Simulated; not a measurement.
Someone meant to run HF/pcseg-1 on H₃O₂ (SMILES O[OH2+]), charge +1, singlet, at a GFN2-xTB geometry.

Input for the program:
Input:
```yaml
crystal:
  periodic: [false, false, false]
  atoms:
    - {symbol: O, position: [0.62375745, -0.28460684, 0.32145270]}
    - {symbol: O, position_ang: [-0.53954200, 0.25003518, -0.28746688]}
    - {symbol: H, position_ang: [1.36664424, -0.20582617, -0.31616238]}
    - {symbol: H, position_ang: [-0.83825254, 0.98283555, 0.32573956]}
    - {symbol: H, position_ang: [-1.20211531, -0.50043606, -0.28146374]}
basis:
  gaussian:
    orbitals: pcseg-1.json
hamiltonian:
  xc: hf
total_charge: 1
```
The basis file holds pcseg-1 in the JSON format of the Basis Set Exchange.

It wrote (shortened):

```
Error: invalid value for `crystal.atoms`: an atom of a molecule in open space has symbol and position_ang alone
```

Diagnose this run.

position was typed without its unit. The program stops before any SCF cycle: `Error: invalid value for 'crystal.atoms': an atom of a molecule in open space has symbol and position_ang alone`. Mend: position_ang.
```diff
   atoms:
-    - {symbol: O, position: [0.62375745, -0.28460684, 0.32145270]}
+    - {symbol: O, position_ang: [0.62375745, -0.28460684, 0.32145270]}
```
The mended run converges to -150.99127 Eh.
